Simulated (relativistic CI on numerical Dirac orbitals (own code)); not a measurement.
# Radial parameters of Bh⁷⁵⁺

These numbers are calculated, not measured: Dirac-Coulomb-Breit CI, separate exchange-only KLI orbitals for each configuration, QED by a radiative potential, unscaled Slater integrals (own radial code, finite nucleus).

Slater integrals F^k, G^k are unscaled and averaged over j, outside the closed core [Ar] 3d10; ζ comes from projecting the Hamiltonian with its Breit term on Σ l·s of the shell.

- 4s2.4p2: F^2(4p,4p) = 411210, ζ(4p) = 3.9375e+06 cm⁻¹; <r>(4p) = 0.2402, <r^2>(4p) = 0.0659 (bohr units).
- 4s2.4p.4d: ζ(4p) = 3.9407e+06, F^2(4p,4d) = 407730, G^1(4p,4d) = 495360, G^3(4p,4d) = 318350, ζ(4d) = 439060 cm⁻¹; <r>(4p) = 0.2402, <r^2>(4p) = 0.06592, <r>(4d) = 0.2402, <r^2>(4d) = 0.06623 (bohr units).
- 4s.4p3: F^2(4p,4p) = 411230, G^1(4s,4p) = 533250, ζ(4p) = 3.9353e+06 cm⁻¹; <r>(4s) = 0.2267, <r^2>(4s) = 0.05817, <r>(4p) = 0.2402, <r^2>(4p) = 0.06589 (bohr units).

Averages of the first 10 configurations, taken without configuration mixing, which lowers the lowest level and can move excited configurations by several eV; other configurations of the list can lie among them:

```tsv
Configuration	Parity	States	Average energy above the lowest level (eV)
4s2.4p2	even	15	973.9
4s2.4p.4d	odd	60	1584.5
4s.4p3	odd	40	1661.5
4s2.4d2	even	45	2200.7
4s2.4p.4f	even	84	1960.9
4p4	even	15	2367.7
4s.4p2.4d	even	300	2264.2
4s2.4f2	even	91	2950.5
4s.4p2.4f	odd	420	2640.7
4p2.4d2	even	675	3562.8
```

Run time: the calculation behind this took 1.5 s of wall time on one thread (processor not recorded).
